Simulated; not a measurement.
Input (RI-MP2/cc-pVTZ):
A basis named .json is the Basis Set Exchange file of that set.

Input:
```yaml
crystal:
  periodic: [false, false, false]
  atoms:
    - {symbol: C, position_ang: [-0.00000000, -0.00000000, -0.51434260]}
    - {symbol: O, position_ang: [0.00000000, 0.00000000, 0.58709749]}
    - {symbol: H, position_ang: [-0.00000000, -0.00000000, -1.61072432]}
basis:
  gaussian:
    orbitals: cc-pVTZ
    fitting: {mean_field: def2-universal-jkfit, correlation: cc-pVTZ-RIFIT.json}
total_charge: 1
magnetization: {spin_polarized: false}
correlation: {method: mp2, electrons: outside_noble_gas}
```

Output:

```
Functional definition: HF
integrals: 0.01 GiB planned
170 factors; integrals over basis functions are off by at most 9.1e-1 eV
192 factors; integrals over basis functions are off by at most 7.0e-1 eV
mean field: 0.08 GiB planned
mean field evaluation 1: about -3069.2649 eV, gradient 5.9e1 eV
mean field evaluation 2: about -3070.0464 eV, gradient 5.7e1 eV
mean field evaluation 4: about -3075.1847 eV, gradient 8.5e-1 eV
mean field evaluation 8: about -3075.1869 eV, gradient 1.8e-6 eV
mean field -3075.18691375 eV, -113.0110346438 hartree, gradient 1.8e-6 eV, S^2 0.000000; 0 other end points of the search recorded, 0 dependent functions left out
2 core orbitals not correlated
reference -3075.18691375 eV, -113.0110346438 hartree; 5, 5 occupied and 67, 67 virtual orbitals, 192 factors
second order -9.88154563 eV of doubles, -0.00000000 eV of singles
Total energy: -3085.06845938 eV, -113.3741747476 hartree
```

It need not be the lowest isomer of its formula.
